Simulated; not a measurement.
Reactions of C3H9NSi (`CC=N[SiH2]C`).

Computed with an electronic-structure code on PBE0-D4/def2-TZVP structures; ΔE is electronic, products minus reactants. CCSD(T)/CBS adds triple-zeta CCSD(T) − MP2 to the extrapolated MP2 energy (def2 sets, frozen cores). This one scheme is used for every species. Double bonds are as drawn, so ΔE can hold a change between cis and trans. DFT in def2-TZVPP. B3LYP here is the variant with VWN-RPA as its local correlation; programs differ in this. def2 core potentials past Kr. For Te outer-core shells are correlated without core-valence functions, which leaves a few kJ/mol of doubt a bond. Scalar relativity is left out up to krypton. Each species was taken in one conformer, which may not be the lowest.

```tsv
reaction	B2PLYP (kJ/mol)	B3LYP-D4 (kJ/mol)	HF/CBS(def2) (kJ/mol)	MP2/CBS(def2) (kJ/mol)	CCSD(T)/CBS(def2) (kJ/mol)
`C/C=N\[SiH2]C` → `C=NC[SiH2]C`	81	80	90	82	79
`C/C=N\[SiH2]C` + H₂ → `C=N[SiH2]C` + CH₄	-54	-48	-68	-45	-49
`C/C=N\[SiH2]C` + H₂ → `C/C=N\[SiH3]` + CH₄	-28	-24	-44	-15	-21
`C/C=N\[SiH2]C` + `[SiH3][TeH]` → `C[SiH2][Te][SiH3]` + `CC=N`	-27	-27	-18	-42	-37
`C/C=N\[SiH2]C` + `CC=S` → `C[SiH2]C(C)=S` + `CC=N`	40	38	51	35	33
`C/C=N\[SiH2]C` → `C/C=N/C` + `[SiH2]`	321	322	309	351	326
`C/C=N\[SiH2]C` + `[OH][Zn][O][SiH3]` → `C[O][Zn][O][SiH3]` + `C/C=N\[SiH3]`	108	105	95	124	115
`C/C=N\[SiH2]C` + `S=CS` → `CSC=S` + `C=N[SiH2]C`	22	24	23	20	21
`C/C=N\[SiH2]C` → `C=C([SiH3])NC`	125	120	136	125	123
`C/C=N\[SiH2]C` → `C=CCN[SiH3]`	68	68	61	64	62
```

Largest T1 diagnostic: 0.018, for `S=CS`.

Wall-clock times of runs on species here (2 to 14 atoms): PBE0-D4/def2-TZVPP single point (19 runs), 0.05 to 4.2 s each on 2 to 4 threads, plus one NVIDIA H100 GPU for one of the runs; PBE0-D4/def2-TZVP vibrational analysis (18 runs), 0.15 s to 4.2 min each on 2 to 4 threads, plus one NVIDIA H100 GPU for one of the runs. They ran on various AMD EPYC, Arm Neoverse and Intel Xeon processors (where recorded). Some hosts and some GPUs were shared, so the times are rough. The program was a development build.
